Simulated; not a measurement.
# Energy profile

The step: C₂H₇B ([CH3][BH][CH3]) + H₂S → C₂H₇BS ([CH3][B]([CH3])[SH]) + H₂; bonds formed: H2–H5; dative contacts that become bonds: B1–S6; bonds broken: B1–H2, H5–S6 (atoms numbered as in the saddle structure below).

```
13
angstrom
B 0.0293 -0.1878 0.1683
H -0.0778 -1.3257 0.7687
C -0.0536 -0.4003 -1.3967
C 1.1747 0.6501 0.8733
H -0.9832 -0.7131 1.0361
S -1.7695 0.6463 0.8737
H -0.1185 0.5640 -1.9103
H 0.8528 -0.8983 -1.7572
H -0.9035 -1.0068 -1.7208
H 1.0550 0.7495 1.9558
H 2.1457 0.1759 0.6990
H 1.2250 1.6592 0.4533
H -2.5762 0.0869 -0.0433
```

Electronic energies by CCSD(T) at an estimated basis limit (MP2 extrapolated from triple and quadruple zeta, plus CCSD(T) − MP2 in triple zeta), on PBE0-D4/def2-TZVP structures; C2H9BS, singlet; no counterpoise correction. Basis: def2-TZVPP and def2-QZVPP; cores frozen in the correlated methods. Extrapolation: Hartree–Fock as exp(−7.88 √X), correlation as X^−2.97.

**Question.** Give the profile in eV, counted from the separated reactants. (To be estimated.)

**Answer.** Computed:
```
                                                                                                                            point      eV
     separated: C2H7B (linked as [CH3][BH][CH3]; B1, H2, C3, C4, H7, H8, H9, H10, H11, H12; singlet) + H2S (H5, S6, H13; singlet)   0.000
                                                                                                                  start structure  -0.178
                                                                                                                           saddle   0.509
                                                                                                                    end structure  -0.818
separated: C2H7BS (linked as [CH3][B]([CH3])[SH]; B1, C3, C4, S6, H7, H8, H9, H10, H11, H12, H13; singlet) + H2 (H2, H5; singlet)  -0.790
```

The T1 diagnostic stays at or below 0.012.

For scale, one of the runs: CCSD(T)/def2-TZVPP, 261 basis functions, launched by `dft run in.yaml --threads 4 --pin off --events-out ev --progress --plain --max-ram 9574MiB`. The run took 95 s on 4 CPU threads of an Arm Neoverse V2 (shared host), with 6.2 GiB of host memory at its peak.
